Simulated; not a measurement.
C3H9NSi, SMILES `C/C=N\[SiH2]C` at its PBE0-D4/def2-TZVP geometry, where that method's forces vanish. The species carries charge 0 and has multiplicity 1.

```json
{"atom": "C1", "x (Å)": "1.839", "y (Å)": "-1.058", "z (Å)": "-0.947"}
{"atom": "C2", "x (Å)": "1.349", "y (Å)": "0.355", "z (Å)": "-0.957"}
{"atom": "N3", "x (Å)": "0.467", "y (Å)": "0.885", "z (Å)": "-0.233"}
{"atom": "Si4", "x (Å)": "-0.548", "y (Å)": "0.270", "z (Å)": "1.030"}
{"atom": "C5", "x (Å)": "-2.311", "y (Å)": "0.694", "z (Å)": "0.602"}
{"atom": "H6", "x (Å)": "1.723", "y (Å)": "-1.497", "z (Å)": "-1.942"}
{"atom": "H7", "x (Å)": "1.315", "y (Å)": "-1.673", "z (Å)": "-0.216"}
{"atom": "H8", "x (Å)": "2.912", "y (Å)": "-1.071", "z (Å)": "-0.727"}
{"atom": "H9", "x (Å)": "1.849", "y (Å)": "0.992", "z (Å)": "-1.704"}
{"atom": "H10", "x (Å)": "-0.121", "y (Å)": "0.962", "z (Å)": "2.275"}
{"atom": "H11", "x (Å)": "-0.450", "y (Å)": "-1.203", "z (Å)": "1.278"}
{"atom": "H12", "x (Å)": "-2.986", "y (Å)": "0.390", "z (Å)": "1.407"}
{"atom": "H13", "x (Å)": "-2.621", "y (Å)": "0.183", "z (Å)": "-0.312"}
{"atom": "H14", "x (Å)": "-2.419", "y (Å)": "1.770", "z (Å)": "0.446"}
```

Problem. For each bond, give half the difference of the two atoms' forces along it (eV/Å; positive pushes the atoms apart) under PBE-D4, r2SCAN-D4, B3LYP-D4, ωB97M-V in def2-TZVPP. (Best estimate.)

Solution. The program gave:
```json
{"bond": "C1–C2", "length (Å)": "1.496", "PBE-D4": "-0.19", "r2SCAN-D4": "0.00", "B3LYP-D4": "0.18", "ωB97M-V": "0.23"}
{"bond": "C1–H6", "length (Å)": "1.095", "PBE-D4": "0.11", "r2SCAN-D4": "-0.02", "B3LYP-D4": "-0.06", "ωB97M-V": "-0.09"}
{"bond": "C1–H7", "length (Å)": "1.090", "PBE-D4": "0.11", "r2SCAN-D4": "-0.04", "B3LYP-D4": "-0.07", "ωB97M-V": "-0.09"}
{"bond": "C1–H8", "length (Å)": "1.095", "PBE-D4": "0.11", "r2SCAN-D4": "-0.02", "B3LYP-D4": "-0.06", "ωB97M-V": "-0.10"}
{"bond": "C2–N3", "length (Å)": "1.258", "PBE-D4": "0.62", "r2SCAN-D4": "0.29", "B3LYP-D4": "0.07", "ωB97M-V": "-0.01"}
{"bond": "C2–H9", "length (Å)": "1.102", "PBE-D4": "0.01", "r2SCAN-D4": "-0.06", "B3LYP-D4": "-0.15", "ωB97M-V": "-0.16"}
{"bond": "N3–Si4", "length (Å)": "1.733", "PBE-D4": "-0.08", "r2SCAN-D4": "-0.10", "B3LYP-D4": "0.04", "ωB97M-V": "0.13"}
{"bond": "Si4–C5", "length (Å)": "1.863", "PBE-D4": "-0.01", "r2SCAN-D4": "0.00", "B3LYP-D4": "0.10", "ωB97M-V": "0.02"}
{"bond": "Si4–H10", "length (Å)": "1.487", "PBE-D4": "0.06", "r2SCAN-D4": "-0.02", "B3LYP-D4": "-0.12", "ωB97M-V": "-0.16"}
{"bond": "Si4–H11", "length (Å)": "1.498", "PBE-D4": "0.04", "r2SCAN-D4": "-0.02", "B3LYP-D4": "-0.09", "ωB97M-V": "-0.13"}
{"bond": "C5–H12", "length (Å)": "1.093", "PBE-D4": "0.11", "r2SCAN-D4": "-0.02", "B3LYP-D4": "-0.04", "ωB97M-V": "-0.04"}
{"bond": "C5–H13", "length (Å)": "1.093", "PBE-D4": "0.11", "r2SCAN-D4": "0.00", "B3LYP-D4": "-0.04", "ωB97M-V": "-0.04"}
{"bond": "C5–H14", "length (Å)": "1.092", "PBE-D4": "0.10", "r2SCAN-D4": "-0.01", "B3LYP-D4": "-0.04", "ωB97M-V": "-0.04"}
```

B3LYP here is the variant with VWN-RPA as its local correlation; programs differ in this.

Wall-clock times of runs on this molecule (14 atoms): PBE-D4/def2-TZVPP single point, 3.2 s; PBE0-D4/def2-TZVPP single point, 3.6 s; B3LYP-D4/def2-TZVPP single point, 6.5 s; B97M-V/def2-TZVPP single point, 12 s; PBE0-D4/def2-TZVP relaxation, 33 s; PBE0-D4/def2-TZVP vibrational analysis, 3.8 min. They ran on 4 threads of Arm Neoverse V1. The hosts were shared, so the times are rough. The program was a development build.
